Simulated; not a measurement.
A set of 12 reactions (atomization), with CCSD(T)/CBS values in kJ/mol:

| reaction | ΔE |
| --- | --- |
| `B1C=CC1` → B• + 3 C• + 5 H• | 3727.2 |
| `C[SiH2]C(O)(F)F` → 2 C• + 2 F• + 6 H• + O• + Si• | 4440.0 |
| `F[SiH2][GeH]([F])[Cl]` → Cl• + 2 F• + Ge• + 3 H• + Si• | 2589.0 |
| `C[N]1[CH2][SnH2]1` → 2 C• + 7 H• + N• + Sn• | 3637.7 |
| `B1OC=CO1` → B• + 2 C• + 3 H• + 2 O• | 3692.8 |
| `C1SS1` → C• + 2 H• + 2 S• | 1642.4 |
| `[CH3][AlH][OH]` → Al• + C• + 5 H• + O• | 2819.2 |
| `[NH2][AlH][CH]([SiH3])Cl` → Al• + C• + Cl• + 7 H• + N• + Si• | 3832.0 |
| `F[Si](Cl)(Cl)I` → 2 Cl• + F• + I• + Si• | 1688.8 |
| `[NH2][Ga]([F])[O][SiH3]` → F• + Ga• + 5 H• + N• + O• + Si• | 3403.4 |
| `Cn1ccn(C)[c+]1[Cu-][F]` → 5 C• + Cu• + F• + 8 H• + 2 N• | 6990.8 |
| `C=C[Si](O)(O)O` → 2 C• + 6 H• + 3 O• + Si• | 5056.8 |

Program: an electronic-structure code. Geometries: PBE0-D4/def2-TZVP. ΔE: electronic, gas phase. CCSD(T)/CBS adds triple-zeta CCSD(T) − MP2 to the extrapolated MP2 energy (def2 sets, frozen cores). Small cases extrapolate CCSD(T) itself. DFT in def2-TZVPP. No spin–orbit coupling; open shells (•) take unrestricted orbitals. Spin–orbit coupling would lower the free atoms: a little for Al, B, C, Cl, F, O, S, Si; clearly for Ga, Ge; strongly for I, Sn. Elements past krypton have def2 core potentials. For Ga, Ge, I, Sn outer-core shells are correlated without core-valence functions, so the limit isn't a true one: a few kJ/mol of doubt a bond, and 10 to 20 or more in all where bonds break to atoms. Scalar relativity is left out up to krypton. One conformer a species, not always the lowest.

Problem. Give the mean, mean absolute and largest difference (level minus CCSD(T)/CBS, kJ/mol) for: PBE-D4, ωB97X-V, B2PLYP, r2SCAN, PBE0, HF/def2-TZVPP, SCS-MP2/def2-TZVPP, CCSD/def2-TZVPP, CCSD(T)/def2-TZVPP, HF/def2-QZVPP, MP2/def2-QZVPP, SCS-MP2/def2-QZVPP, MP2/CBS(def2), CCSD/CBS(def2). (Best estimate.)

Solution. Computed: 
```
             level     mean  mean absolute  largest
            PBE-D4     75.2           78.6    298.9
           ωB97X-V      6.9           15.1     37.5
            B2PLYP    -46.3           46.3    -75.2
            r2SCAN      3.7           22.3     51.3
              PBE0    -23.6           49.3    -99.5
     HF/def2-TZVPP  -1042.7         1042.7  -2177.3
SCS-MP2/def2-TZVPP    -51.3           51.3    -79.3
   CCSD/def2-TZVPP   -166.9          166.9   -354.4
CCSD(T)/def2-TZVPP   -103.6          103.6   -200.1
     HF/def2-QZVPP  -1036.1         1036.1  -2167.6
    MP2/def2-QZVPP     42.5           50.9    127.4
SCS-MP2/def2-QZVPP     17.5           19.3     55.1
     MP2/CBS(def2)     84.4           84.4    209.3
    CCSD/CBS(def2)    -63.8           63.8   -154.3
```

The largest T1 diagnostic in the set is 0.022, for Cu• (customary mark 0.045).

CCSD(T)/CBS is a level of theory with its own doubt, and the functionals carry their triple-zeta basis error, so these figures describe this set and don't rank the functionals.

Wall-clock times of runs on species here (5 to 17 atoms): PBE-D4/def2-TZVPP single point (12 runs), 1.4 to 5.5 s each on 2 to 4 threads, plus one NVIDIA H100 GPU for one of the runs; PBE0-D4/def2-TZVPP single point (12 runs), 1.6 to 5 s each on 2 to 4 threads, plus one NVIDIA H100 GPU for one of the runs; MP2/def2-QZVPP single point (10 runs), 4.5 to 34 s each on 2 to 4 threads, plus one NVIDIA H100 GPU for one of the runs; PBE0-D4/def2-TZVP relaxation (12 runs), 9.5 s to 2.7 min each on 2 to 4 threads, plus one NVIDIA H100 GPU for one of the runs; PBE0-D4/def2-TZVP vibrational analysis (8 runs), 36 s to 3.8 min each on 2 to 4 threads; CCSD(T)/def2-QZVPP single point, 9.1 min on 2 threads. They ran on various AMD EPYC, Arm Neoverse and Intel Xeon processors (where recorded). Some hosts and some GPUs were shared, so the times are rough. The program was a development build.
